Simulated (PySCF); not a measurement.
Ga(H)2(Me)(NH3) (CH₈GaN), SMILES N.[GaH2][CH3] (of its parts, which are bonded in the computed structure), neutral, multiplicity 1.

The structure is a stationary point at B3LYP-D3(BJ)/def2-SVP. The structure was generated by enumeration; whether it is a known compound was not checked.

Computed with B3LYP/def2-TZVPD in PySCF.

Symmetry labels are those of the subgroup Cs that the program uses (full group Cs).

Computed valence orbital energies around the gap with their symmetry:
| orbital | symmetry | energy (eV) |
|---|---|---|
| HOMO−7 | A" | -14.60 |
| HOMO−6 | A' | -14.59 |
| HOMO−5 | A' | -12.02 |
| HOMO−4 | A" | -10.16 |
| HOMO−3 | A' | -10.13 |
| HOMO−2 | A' | -9.03 |
| HOMO−1 | A" | -7.12 |
| HOMO | A' | -6.90 |
| LUMO | A' | -0.88 |
| LUMO+1 | A' | 0.33 |
| LUMO+2 | A' | 0.77 |
| LUMO+3 | A" | 0.99 |
